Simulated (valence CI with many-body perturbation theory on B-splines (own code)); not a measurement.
**The 6-electron sequence from Hg74+ to Cf92+**

Computed by relativistic CI+MBPT: four valence electrons over a frozen Dirac-Fock core [He], a basis of 11 s, 11 p, 9 d, 7 f, 5 g, 2 h, 1 i functions for each j, with the one-electron correlation potential Σ1, the two-electron term Σ2, the three-electron term Σ3, Breit, model QED; selected CI, second order for the rest (own B-spline code, finite nucleus). Basis and details of the method differ along the sequence, and some ions are missing.

Excitation energies in eV above the lowest level of each ion. Labels name the leading LS component, so a column can jump where levels mix; a blank means that no level of the computed list carries the label, and where several do, the lowest of them is shown. The ionisation energies from NIST are mostly theoretical or semi-empirical. By estimate, excited configurations hold to about 0.1 % in light ions and 0.5 % in heavy ones, terms of the ground configuration to 0.5 to 2 %, and small fine-structure intervals to 10 cm⁻¹ or more; near the neutral end and where shells cross, configurations can be misplaced by 0.1 to 0.6 eV.

```csv
Ion,Lowest level,IE (eV),"IE, NIST (eV)",2s2 2p2 3P_1,2s2 2p2 1D_2,2s 2p3 1P°_1,2s2 2p2 1S_0,2s 2p3 5S°_2,2s 2p3 1D°_2,2p4 1S_0
Hg74+,2s2 2p2 3P_0,22124,22120 ± 90,2033,2051,2476,4185,4380,4532,4970
Tl75+,2s2 2p2 3P_0,22787,22780 ± 100,2156,2174,2608,4434,4633,4787,5234
Pb76+,2s2 2p2 3P_0,23464,23460 ± 110,2285,2303,2746,4694,4899,5055,5511
Bi77+,2s2 2p2 3P_0,24155,24150 ± 120,2421,2439,2892,4968,5177,5336,5802
At79+,2s2 2p2 3P_0,25580,25580 ± 140,2713,2731,3203,5558,5777,5940,6425
Rn80+,2s2 2p2 3P_0,26315,26310 ± 150,2870,2888,3369,5875,6098,6264,6758
Fr81+,2s2 2p2 3P_0,27066,27060 ± 160,3035,3052,3544,6207,6436,6604,7108
Ra82+,2s2 2p2 3P_0,27832,27830 ± 170,3208,3225,3727,6556,6790,6960,7474
Ac83+,2s2 2p2 3P_0,28615,28610 ± 190,3389,3406,3919,6922,7161,7334,7859
Th84+,2s2 2p2 3P_0,29414,29410 ± 200,3580,3596,4119,7306,7550,7724,8259
Pa85+,2s2 2p2 3P_0,30231,30230 ± 220,3779,3796,4330,7709,7958,8135,8681
Cm90+,2s2 2p2 3P_0,34587,34600 ± 300,4934,4950,5538,10040,10310,10500,11100
Bk91+,2s2 2p2 3P_0,35517,35500 ± 300,5200,5215,5815,10570,10850,11040,11650
Cf92+,2s2 2p2 3P_0,36468,36500 ± 400,5479,5494,6104,11130,11420,11610,12230
```

(1) Does the computed ground configuration or its J change in this range?

Shares of the ionisation energy in eV, for some of the ions:

```csv
Ion,Σ1,Σ2,Σ3,Breit,QED
Hg74+,0.601,-0.00640,-0.169,-52.9,-1.21
Pb76+,0.619,-0.000300,-0.179,-57.9,-1.58
At79+,0.654,0.00970,-0.195,-66.2,-2.26
Fr81+,0.682,0.0178,-0.207,-72.3,-2.82
Ac83+,0.709,0.0270,-0.221,-78.9,-3.47
Pa85+,0.736,0.0378,-0.236,-86.0,-4.24
Bk91+,0.852,0.0776,-0.293,-111,-7.37
```

Results:

(1) No, it stays 2s2 2p2 with J = 0; its leading component is 68 % 3P at the start and 67 % 3P at the end, where the leading jj configuration holds 100 %.

Run times: 14 timed runs behind this took 2.7 to 4 min of wall time each (median 3.3 min), on one thread of various AMD EPYC, Arm Neoverse and Intel Xeon processors. The hosts were shared, so the times are rough.
